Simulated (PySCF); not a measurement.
Compound: Hf(C5H4SH)Cl3, C5H5Cl3HfS (singlet state).
Bonds: Hf1–C2, Hf1–C4, Hf1–C5, Hf1–C6, Hf1–C7, Hf1–Cl13, Hf1–Cl14, Hf1–Cl15, C2–S3, C2–C4, C2–C7, C4–C5, C5–C6, C6–C7. Hydrogens: H8 on S3; H9 on C4; H10 on C5; H11 on C6; H12 on C7.

Jobs on this species (15 atoms, 174 electrons) with PySCF (density fitting). Hardware of each: Arm Neoverse V1, one thread, shared host. Other jobs ran on the host; a repeat could differ by tens of per cent or more. Peak memory is the resident size of the whole Python process, interpreter and libraries included.

Question: Rank these jobs by wall time, shortest first.
A. PBE0/pcSseg-1 (def2-TZVP on Hf); shieldings, ring-centre shieldings, charges and field gradients, density and orbital grids written; 246 basis functions
B. B3LYP/def2-SVPD; 10 singlets by full TDDFT, 4 Tamm–Dancoff triplets, polarisability, ΔSCF ions, density and orbital grids written; 283 basis functions
C. PBE0-D3(BJ)/def2-SVP, grid level 1; geometry optimisation from a GFN2-xTB start shaken at random; 199 basis functions

Answer: A (91 s), B (8.7 min), C (14 min).

All jobs:

```
                level and settings                                                                                                              work  basis functions  SCF cycles  wall time  peak memory
  B3LYP/pcSseg-1 (def2-TZVP on Hf)                                                                                shieldings, ring-centre shieldings              246          13       89 s      1.3 GiB
   PBE0/pcSseg-1 (def2-TZVP on Hf)                shieldings, ring-centre shieldings, charges and field gradients, density and orbital grids written              246          12       91 s      1.4 GiB
                   B3LYP/def2-SVPD  10 singlets by full TDDFT, 4 Tamm–Dancoff triplets, polarisability, ΔSCF ions, density and orbital grids written              283          14    8.7 min      1.6 GiB
PBE0-D3(BJ)/def2-SVP, grid level 1                                                      geometry optimisation from a GFN2-xTB start shaken at random              199         138     14 min      1.1 GiB
```

Question: What do all jobs in the table cost together?

Answer: About 26 min; the longest takes about 54 % of that, and about 9.4 times as long as the shortest.
